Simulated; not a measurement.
At2+, 83 electrons, occupied as [Hg] 6p3 (the NIST ground configuration).

All-electron calculation, Dirac Kohn-Sham, LDA (Slater exchange, Perdew-Wang correlation), spin-unpolarised, spherical densities, finite nucleus; open shells are shared between the two j in proportion to 2j + 1; Fermi nuclear charge, rms radius 5.5391 fm. Program: a radial shooting solver on a logarithmic mesh with Libxc functionals.

Energy parts (hartree):
total: -22906.4039
kinetic: 26997.1004
electron-nucleus: -58199.3575
Hartree: 8698.6921
exchange-correlation: -402.8388

Orbitals (lengths in bohr, moments of r in powers of bohr):
| orbital | occ. | eigenvalue (hartree) | <r^2> | <1/r> | small-component weight |
|---|---|---|---|---|---|
| 1s1/2 | 2 | -3513.877 | 0.0003258 | 107.1 | 1.06e-01 |
| 2s1/2 | 2 | -637.1244 | 0.004861 | 26.65 | 2.46e-02 |
| 2p1/2 | 2 | -613.2582 | 0.003397 | 26.63 | 2.47e-02 |
| 2p3/2 | 4 | -517.8208 | 0.004573 | 20.80 | 2.15e-02 |
| 3s1/2 | 2 | -155.9510 | 0.03146 | 9.757 | 8.33e-03 |
| 3p1/2 | 2 | -145.0319 | 0.02846 | 9.676 | 8.29e-03 |
| 3p3/2 | 4 | -123.5224 | 0.03473 | 8.145 | 7.35e-03 |
| 3d3/2 | 4 | -105.5456 | 0.02634 | 8.050 | 7.24e-03 |
| 3d5/2 | 6 | -101.0181 | 0.02803 | 7.717 | 7.00e-03 |
| 4s1/2 | 2 | -37.23260 | 0.1493 | 4.162 | 2.92e-03 |
| 4p1/2 | 2 | -32.42745 | 0.1504 | 4.056 | 2.83e-03 |
| 4p3/2 | 4 | -27.04618 | 0.1806 | 3.524 | 2.46e-03 |
| 4d3/2 | 4 | -19.20608 | 0.1849 | 3.334 | 2.26e-03 |
| 4d5/2 | 6 | -18.20221 | 0.1950 | 3.217 | 2.17e-03 |
| 4f5/2 | 6 | -7.97352 | 0.2045 | 2.906 | 1.81e-03 |
| 4f7/2 | 8 | -7.73465 | 0.2102 | 2.862 | 1.78e-03 |
| 5s1/2 | 2 | -7.53473 | 0.6968 | 1.774 | 8.41e-04 |
| 5p1/2 | 2 | -5.80895 | 0.7824 | 1.657 | 7.53e-04 |
| 5p3/2 | 4 | -4.70279 | 0.9528 | 1.461 | 6.34e-04 |
| 5d3/2 | 4 | -2.24109 | 1.384 | 1.201 | 4.45e-04 |
| 5d5/2 | 6 | -2.09537 | 1.478 | 1.157 | 4.19e-04 |
| 6s1/2 | 2 | -1.37600 | 3.977 | 0.6901 | 1.64e-04 |
| 6p1/2 | 1 | -0.96151 | 5.323 | 0.5911 | 1.22e-04 |
| 6p3/2 | 2 | -0.82040 | 6.591 | 0.5236 | 9.84e-05 |

The highest occupied level is 6p3/2 at -22.324 eV. Summed over all electrons, <r^2> = 54.34 bohr^2, which gives a Langevin (diamagnetic) susceptibility term of -43 x 10^-6 cm^3/mol. The density falls to 0.001 e/bohr^3 at r = 4.03 bohr.

Time and hardware: the calculation behind this took 0.22 s of wall time on one thread (processor not recorded).
